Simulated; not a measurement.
Reactions of C2H8SeSi, SMILES `CC[SiH2][SeH]`.

Computed with an electronic-structure code on PBE0-D4/def2-TZVP structures; ΔE is electronic, products minus reactants. CBS: MP2 limit from def2 TZ/QZ plus the TZ coupled-cluster correction, frozen cores. This one scheme is used for every species. DFT in def2-TZVPP. def2 core potentials past Kr. For Se, Te outer-core shells are correlated without core-valence functions, which leaves a few kJ/mol of doubt a bond. Scalar relativity is left out up to krypton. Each species was taken in one conformer, which may not be the lowest.

```
                                                               reaction  PBE0-D4 (kcal/mol)  ωB97X-V (kcal/mol)  PBE-D4 (kcal/mol)  CCSD(T)/CBS(def2) (kcal/mol)
                                `CC[SiH2][SeH]` → `[SiH3][SeH]` + `C=C`                39.1                37.1               36.8                          34.6
                     `CC[SiH2][SeH]` + H₂Se → `[SeH][SiH2][SeH]` + `CC`               -17.0               -15.9              -17.0                         -16.6
                 `CC[SiH2][SeH]` + `O[SiH3]` → `CC[SiH2]O[SiH3]` + H₂Se                -8.5               -11.2               -7.4                         -10.4
`CC[SiH2][SeH]` + `N=C=C(F)[SiH3]` → `N=C=C([SiH3])[SeH]` + `CC[SiH2]F`               -36.7               -38.0              -35.0                         -40.1
              `CC[SiH2][SeH]` + `F[SiH3]` → `F[SiH2][SeH]` + `CC[SiH3]`                -0.5                -0.4               -0.9                           0.1
                      `CC[SiH2][SeH]` + `CNC` → `CNC[SeH]` + `CC[SiH3]`                27.1                26.0               26.0                          26.7
                        `CC[SiH2][SeH]` + H₂Te → `CC[SiH2][TeH]` + H₂Se                 0.0                 0.7               -0.1                          -0.1
                                     `CC[SiH2][SeH]` → H₂Se + `CC[SiH]`                74.9                74.2               72.0                          72.6
                               `CC[SiH2][SeH]` + H₂ → `CC[SiH3]` + H₂Se                11.8                10.2               12.2                          12.0
                                       `CC[SiH2][SeH]` → `CC[Se][SiH3]`                10.4                10.1                9.8                           9.8
```

Largest T1 diagnostic: 0.015, for `N=C=C(F)[SiH3]`.

Wall-clock times of runs on species here (2 to 15 atoms): PBE-D4/def2-TZVPP single point (21 runs), 0.1 to 4.5 s each on 2 to 4 threads, plus one NVIDIA H100 GPU for one of the runs; wB97X-V/def2-TZVPP single point (21 runs), 0.15 to 11 s each on 2 to 4 threads, plus one NVIDIA H100 GPU for one of the runs; PBE0-D4/def2-TZVP relaxation (21 runs), 0.15 s to 2.6 min each on 2 to 4 threads, plus one NVIDIA H100 GPU for 2 of the runs; PBE0-D4/def2-TZVP vibrational analysis (17 runs), 0.15 s to 3.4 min each on 2 to 4 threads, plus one NVIDIA H100 GPU for one of the runs. They ran on various AMD EPYC, Arm Neoverse and Intel Xeon processors (where recorded). Some hosts and some GPUs were shared, so the times are rough. The program was a development build.
